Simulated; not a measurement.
Species: Rn4+. Configuration: [Hg] 6p2. Method: scalar-relativistic Kohn-Sham, r2SCAN, spin-unpolarised, spherical densities, finite nucleus; meta-GGA in the generalised Kohn-Sham scheme; Fermi nuclear charge, rms radius 5.6915 fm; computed with a radial shooting solver on a logarithmic mesh with Libxc functionals.

Radial electron density D(r) = 4 pi r^2 rho(r):

```
   r/bohr * D(r) (the largest magnitude, 165, reaches the edge; | marks zero)
0.0009077 |    *
 0.001057 |     *
  0.00122 |      *
 0.001421 |       *
 0.001641 |         *
  0.00191 |           *
 0.002206 |              *
 0.002568 |                *
 0.002966 |                   *
 0.003453 |                      *
 0.003987 |                          *
 0.004642 |                             *
 0.005361 |                                *
 0.006241 |                                   *
 0.007208 |                                      *
 0.008391 |                                       *
  0.00969 |                                        *
  0.01128 |                                       *
  0.01303 |                                      *
  0.01517 |                                    *
  0.01752 |                                   *
  0.02039 |                                   *
  0.02355 |                                     *
  0.02742 |                                        *
  0.03166 |                                             *
  0.03686 |                                                  *
  0.04257 |                                                      *
  0.04956 |                                                      *
  0.05723 |                                                   *
  0.06663 |                                              *
  0.07695 |                                           *
  0.08958 |                                           *
   0.1035 |                                               *
   0.1204 |                                                   *
   0.1391 |                                                   *
   0.1619 |                                             *
    0.187 |                                    *
   0.2177 |                              *
   0.2514 |                              *
   0.2927 |                                  *
    0.338 |                                   *
   0.3935 |                               *
   0.4545 |                       *
   0.5291 |               *
    0.611 |           *
   0.7113 |          *
   0.8215 |         *
   0.9564 |       *
    1.104 |     *
    1.286 |   *
    1.485 |  *
    1.729 | *
    1.996 |*
    2.324 |*
    2.684 *
    3.125 *
    3.609 *
    4.201 *
    4.852 *
    5.648 *
```

D(r) has 4 maxima, at r = 0.00977, 0.0465, 0.129, 0.327 bohr, and minima at 0.0191, 0.0827, 0.232 bohr, inside which lie 1.85, 10.95, 30.06 electrons.

Cost: the calculation behind this needed 0.19 s of wall time on one thread (processor not recorded).
